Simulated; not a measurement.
Isoelectronic series with 7 electrons, each ion in its NIST ground configuration. All-electron calculation, Dirac Kohn-Sham, LDA (Slater exchange, Perdew-Wang correlation), spin-unpolarised, spherical densities, finite nucleus; open shells fill j = l - 1/2 first; Fermi nuclear charge, rms radius of each element as measured or else 0.836 A^(1/3) + 0.57 fm. Program: a radial shooting solver on a logarithmic mesh with Libxc functionals. Total energies (hartree) and orbital eigenvalues (eV):

N: configuration [He] 2s2 2p3; E (hartree) -54.05528; 2p3/2 -7.2280; 2p1/2 -7.2473; 2s1/2 -18.4160
P8+: configuration [He] 2s2 2p3; E (hartree) -304.75562; 2p3/2 -340.9420; 2p1/2 -342.1273; 2s1/2 -382.7762
V16+: configuration [He] 2s2 2p3; E (hartree) -767.08376; 2p3/2 -1112.472; 2p1/2 -1120.967; 2s1/2 -1191.938
Ga24+: configuration [He] 2s2 2p3; E (hartree) -1446.09382; 2p3/2 -2321.332; 2p1/2 -2353.161; 2s1/2 -2455.746
Ag40+: configuration [He] 2s2 2p3; E (hartree) -3488.39310; 2p3/2 -6061.990; 2p1/2 -6257.060; 2s1/2 -6429.299
Cs48+: configuration [He] 2s2 2p3; E (hartree) -4877.2833; 2p3/2 -8602.315; 2p1/2 -8990.025; 2s1/2 -9201.844
Eu56+: configuration [He] 2s2 2p3; E (hartree) -6535.7752; 2p3/2 -11596.96; 2p1/2 -12303.21; 2s1/2 -12559.00
Lu64+: configuration [He] 2s2 2p3; E (hartree) -8489.8332; 2p3/2 -15053.19; 2p1/2 -16260.76; 2s1/2 -16565.96
Au72+: configuration [He] 2s2 2p3; E (hartree) -10774.4044; 2p3/2 -18979.51; 2p1/2 -20949.81; 2s1/2 -21311.06
Fr80+: configuration [He] 2s2 2p3; E (hartree) -13436.4353; 2p3/2 -23385.76; 2p1/2 -26491.10; 2s1/2 -26914.38
Am88+: configuration [He] 2s2 2p3; E (hartree) -16541.9267; 2p3/2 -28283.06; 2p1/2 -33057.32; 2s1/2 -33545.38
Lr96+: configuration [He] 2s2 2p3; E (hartree) -20187.0218; 2p3/2 -33683.76; 2p1/2 -40906.97; 2s1/2 -41451.61

Time and hardware: 12 timed runs behind this needed 0.04 to 0.05 s of wall time each (median 0.04 s), on one thread (processor not recorded).
